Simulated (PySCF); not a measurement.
B(Me)2(OH)(NH3) (C2H10BNO), SMILES CB(C)O.N (of its parts, which are bonded in the computed structure), neutral, multiplicity 1.

The structure is a stationary point at PBE0-D3(BJ)/def2-SVP. The structure was generated by enumeration; whether it is a known compound was not checked. The values are those of a single conformer.

Vertical ionisation energy (IE) and electron affinity (EA) in eV. Rows of orbital energies are one-electron estimates. Where ΔSCF, EOM or ADC give a negative EA the extra electron is unbound and the value depends on the basis.

```
level                                           IE     EA
--------------------------------------------  ----  -----
−ε(HOMO), −ε(LUMO), r2SCAN/def2-TZVP (PySCF)  5.97  -0.06
−ε(HOMO), −ε(LUMO), PBE/def2-TZVP (PySCF)        …      …
```

What belongs in the gaps? (The exact figures need the calculation; the answer reports its results.)


- −ε(HOMO), −ε(LUMO), PBE/def2-TZVP (PySCF), IE: 5.67
- −ε(HOMO), −ε(LUMO), PBE/def2-TZVP (PySCF), EA: 0.67
